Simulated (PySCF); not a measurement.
## The 38-electron isoelectronic series, non-relativistic

All values are computed (PySCF 2.14, energy differences of UHF-based or UKS calculations, no spin-orbit coupling). Each ion has its own even-tempered basis scaled to its charge (17s12p8d4f3g for the first); frozen: [Ar] 3d10. Ionisation energies in eV.

```json
{"ion": "Pb⁴⁴⁺", "configuration": "[Kr] 4d2 (3F)", "UHF": "2208.8", "LDA": "2210.5", "PBE": "2210.6", "PBE0": "2210.6", "r2SCAN": "2210.4", "MP2 (outer shells)": "2208.3", "NIST (with spin-orbit, Breit and QED)": "2230 ± 4 (t)"}
{"ion": "Po⁴⁶⁺", "configuration": "[Kr] 4d2 (3F)", "UHF": "2389.3", "LDA": "2390.9", "PBE": "2391.1", "PBE0": "2391.1", "r2SCAN": "2390.9", "MP2 (outer shells)": "2388.7", "NIST (with spin-orbit, Breit and QED)": "2414 ± 4 (t)"}
{"ion": "At⁴⁷⁺", "configuration": "[Kr] 4d2 (3F)", "UHF": "2482.1", "LDA": "2483.8", "PBE": "2484.0", "PBE0": "2484.0", "r2SCAN": "2483.8", "MP2 (outer shells)": "2481.5", "NIST (with spin-orbit, Breit and QED)": "2510 ± 4 (t)"}
{"ion": "Rn⁴⁸⁺", "configuration": "[Kr] 4d2 (3F)", "UHF": "2576.7", "LDA": "2578.4", "PBE": "2578.6", "PBE0": "2578.5", "r2SCAN": "2578.3", "MP2 (outer shells)": "2576.0", "NIST (with spin-orbit, Breit and QED)": "2606 ± 4 (t)"}
{"ion": "Ra⁵⁰⁺", "configuration": "[Kr] 4d2 (3F)", "UHF": "2770.8", "LDA": "2772.5", "PBE": "2772.7", "PBE0": "2772.7", "r2SCAN": "2772.4", "MP2 (outer shells)": "2770.1", "NIST (with spin-orbit, Breit and QED)": "2806 ± 4 (t)"}
{"ion": "Th⁵²⁺", "configuration": "[Kr] 4d2 (3F)", "UHF": "2971.8", "LDA": "2973.6", "PBE": "2973.8", "PBE0": "2973.7", "r2SCAN": "2973.5", "MP2 (outer shells)": "2971.0", "NIST (with spin-orbit, Breit and QED)": "3013 ± 4 (t)"}
{"ion": "U⁵⁴⁺", "configuration": "[Kr] 4d2 (3F)", "UHF": "3179.5", "LDA": "3181.4", "PBE": "3181.6", "PBE0": "3181.5", "r2SCAN": "3181.2", "MP2 (outer shells)": "3178.7", "NIST (with spin-orbit, Breit and QED)": "3228 ± 5 (t)"}
{"ion": "Np⁵⁵⁺", "configuration": "[Kr] 4d2 (3F)", "UHF": "3285.9", "LDA": "3287.7", "PBE": "3287.9", "PBE0": "3287.8", "r2SCAN": "3287.5", "MP2 (outer shells)": "3285.0", "NIST (with spin-orbit, Breit and QED)": "3338 ± 5 (t)"}
{"ion": "Pu⁵⁶⁺", "configuration": "[Kr] 4d2 (3F)", "UHF": "3394.1", "LDA": "3396.0", "PBE": "3396.2", "PBE0": "3396.1", "r2SCAN": "3395.8", "MP2 (outer shells)": "3393.3", "NIST (with spin-orbit, Breit and QED)": "3449 ± 5 (t)"}
{"ion": "Cm⁵⁸⁺", "configuration": "[Kr] 4d2 (3F)", "UHF": "3615.4", "LDA": "3617.3", "PBE": "3617.5", "PBE0": "3617.4", "r2SCAN": "3617.1", "MP2 (outer shells)": "3614.5", "NIST (with spin-orbit, Breit and QED)": "3679 ± 6 (t)"}
```

Each ion has its own basis, so a series isn't perfectly smooth.

NIST values marked (s) are semi-empirical, (t) theoretical. Open shells are high-spin determinants of the terms that Hund's rules give.

All relativistic terms are absent from the calculated values; where these lie close to NIST, scalar and spin-orbit shifts of opposite sign can cancel.
